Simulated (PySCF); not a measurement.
sulfur tetrafluoride (F4S), SMILES FS(F)(F)F. Atoms are numbered in the order given.

```xyz
5

F      1.2335     0.0000     0.6222
S      0.0000     0.0000    -0.3903
F      0.0000    -1.6679    -0.2753
F      0.0000     1.6679    -0.2753
F     -1.2335     0.0000     0.6222
```

The structure is a stationary point at TPSSh-D3(BJ)/def2-SVP.

All values below come from r2SCAN/def2-TZVP (PySCF).

Atomic charges (e):

```json
[
 {"atom": "F1", "IAO": "-0.40", "meta-Löwdin": "(withheld)"},
 {"atom": "S2", "IAO": "1.80", "meta-Löwdin": "(withheld)"},
 {"atom": "F3", "IAO": "-0.50", "meta-Löwdin": "(withheld)"},
 {"atom": "F4", "IAO": "-0.50", "meta-Löwdin": "(withheld)"},
 {"atom": "F5", "IAO": "-0.40", "meta-Löwdin": "(withheld)"}
]
```

Complete the blanks. (Estimate from the structure and the level; the computed values follow.)


- F1, meta-Löwdin: -0.36
- S2, meta-Löwdin: 1.63
- F3, meta-Löwdin: -0.46
- F4, meta-Löwdin: -0.46
- F5, meta-Löwdin: -0.36

Computed Mayer and Wiberg (Löwdin basis) orders of the bonds:
```csv
bond,Mayer,Wiberg
F1–S2,1.08,1.57
S2–F3,0.94,1.45
S2–F4,0.94,1.45
S2–F5,1.08,1.57
```
